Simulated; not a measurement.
Results at the PBE0-D4/def2-TZVP geometry: HOMO energy (B3LYP/def2-TZVPP) -7.09 eV; LUMO energy (ωB97M-V/def2-TZVPP) 1.40 eV; size of the dipole moment (B3LYP/def2-TZVPP) 1.01 D.

Each molecule was computed in one conformer, which needn't be the lowest.

Which molecule gave them?
A. `C#C[SiH2]CN`
B. `OCSP`
C. `C=C[SiH2]C=N`
D. `C=C[SiH]1CN1`

C. The others give `C#C[SiH2]CN`: -6.71, 1.80, 1.62; `OCSP`: -7.03, 1.70, 1.88; `C=C[SiH]1CN1`: -6.33, 1.08, 1.89.

B3LYP here is the variant with VWN-RPA as its local correlation; programs differ in this.

Wall time of a run on species here: PBE0-D4/def2-TZVP vibrational analysis, 4.5 min. It ran on 2 threads of Intel Xeon Platinum 8259CL. Shared host; development build.
